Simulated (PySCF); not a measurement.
Compound: C₁₀H₁₁P.
Atom-mapped SMILES: `[CH2:1]=[CH:2]/[P:3]=[C:4](/[CH3:5])[c:6]1[cH:7][cH:8][cH:9][cH:10][cH:11]1`

Cartesian coordinates in Å at the GFN2-xTB level; atoms count from 1:
```
atom  x, y, z in Å
C1     3.491   -1.271   -0.364
C2     2.357   -0.591   -0.488
P3     2.228    1.143    0.023
C4     0.554    1.382    0.159
C5     0.076    2.788    0.380
C6    -0.475    0.349    0.092
C7    -1.643    0.543   -0.648
C8    -2.622   -0.430   -0.688
C9    -2.465   -1.612    0.018
C10   -1.318   -1.813    0.768
C11   -0.334   -0.844    0.805
H12    3.591   -2.286   -0.716
H13    4.360   -0.839    0.105
H14    1.495   -1.039   -0.966
H15   -0.667    2.824    1.176
H16   -0.390    3.182   -0.525
H17    0.909    3.440    0.637
H18   -1.772    1.453   -1.216
H19   -3.514   -0.267   -1.276
H20   -3.232   -2.371   -0.014
H21   -1.189   -2.728    1.328
H22    0.550   -0.993    1.410
```

Definitions: NICS(0) = −σiso at the ring centroid; NICS(1) = −σiso and NICS(1)zz = −σzz at ±1 Å along the ring normal z. Level: GIAO PBE0/pcSseg-1 (PySCF, non-relativistic, gas phase) on the GFN2-xTB geometry, one conformer.

Ring bond lengths (Å), with Mayer bond orders in brackets: C6–C7 1.396 (1.39), C7–C8 1.381 (1.46), C8–C9 1.386 (1.42), C9–C10 1.385 (1.43), C10–C11 1.382 (1.45), C11–C6 1.396 (1.39).

Q: What do the NICS probes read (ppm)?

A: 
```json
{"ring": "C6–C7–C8–C9–C10–C11", "type": "6-membered carbocycle; formal bonds all aromatic", "NICS(0)": "-7.9", "NICS(1), two faces": "-10.9 / -10.3", "NICS(1)zz, two faces": "-27.8 / -26.9", "rms pucker (Å)": "0.00", "centre to ring atoms, mean (Å)": "1.39"}
```

Q: What can be read from them?

A: 
- C6–C7–C8–C9–C10–C11: mean NICS(1)zz -27.4 ppm, shielded. The ring is flat and has no four-coordinate atom; by the NICS criterion it is aromatic.

Q: How equal are the bonds by HOMA? HOMA takes Krygowski's 1993 parameters.

A: 
- C6–C7–C8–C9–C10–C11: HOMA 0.99 = 1 − EN − GEO, with mean bond length 1.388 Å, EN = α(Ropt − mean)² = 0.000 and GEO = α × variance = 0.010. The geometric and the magnetic index point the same way.

Q: Give the inner angles of the rings and the Hirshfeld charges of the ring atoms.

A: 
- C6–C7–C8–C9–C10–C11: C6 118.3° (0.000 e), C7 120.7° (-0.046 e), C8 120.4° (-0.048 e), C9 119.6° (-0.047 e), C10 120.2° (-0.047 e), C11 120.9° (-0.042 e); sum 720.0° against 720° for a flat convex ring.

Hardware: Arm Neoverse V1, one thread, no GPU, shared host with 32 logical CPUs at a one-minute load of 8.5. Cost: 71 s wall, 1.1 GiB resident at most. This is the whole shielding run at PBE0/pcSseg-1, SCF included.
